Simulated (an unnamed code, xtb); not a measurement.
One start, two levels: H6S2Si2 (intended: SMILES [SiH3]S[SiH2]S), bond Si3-H8 stretched by 0.5 A.

```xyz
10

Si    -0.2158     1.4303    -0.8380
S      1.2193    -0.1092    -1.2731
Si     0.8163    -1.1914     0.5416
S     -1.0354    -2.2668     0.3707
H     -1.5765     0.8770    -0.8896
H      0.0448     2.0013     0.4920
H     -0.1010     2.4941    -1.8464
H      0.7473     0.0333     2.0844
H      1.9013    -2.1594     0.7589
H     -1.8003    -1.1091     0.5995
```
Charge 0, spin multiplicity 1.

With GFN2-xTB as run in xtb 6.7.1 the first stationary point (minimum) lies 27.6 kcal/mol below the start; the intended bonds are there; point group C1.

Question: What does PBE0/def2-TZVP, restricted as run in the unnamed code give from the same start?

Answer: The same connectivity: the first stationary point (minimum) lies 28.5 kcal/mol below the start; the intended bonds are there; point group C1.
Distances (Å): Si1–S2 2.138, Si1–H5 1.487, Si1–H6 1.484, Si1–H7 1.482, S2–Si3 2.137, Si3–S4 2.132, Si3–H8 1.485, Si3–H9 1.480, S4–H10 1.344; angles (°): S2–Si1–H5 110.6, S2–Si1–H6 111.3, S2–Si1–H7 106.4, H5–Si1–H6 108.7, H5–Si1–H7 109.7, H6–Si1–H7 110.1, Si1–S2–Si3 97.5, S2–Si3–S4 115.1, S2–Si3–H8 108.1, S2–Si3–H9 107.5, S4–Si3–H8 110.2, S4–Si3–H9 104.5, H8–Si3–H9 111.5, Si3–S4–H10 94.5. PBE0: Another start of this set ends 0.94 kcal/mol lower at this level (same bonds; that end against this one: another conformation, S–Si–S–Si torsions 52° against 91°; C1). Bonds are judged by distance (1.2 times the sum of covalent radii, 1.32 for bridging hydrogen, 1.5 where pieces are held stiffly; atoms across a flat four-ring of two O, N, S or halogen bridges, and doubly bridged s-block atoms, are not joined).
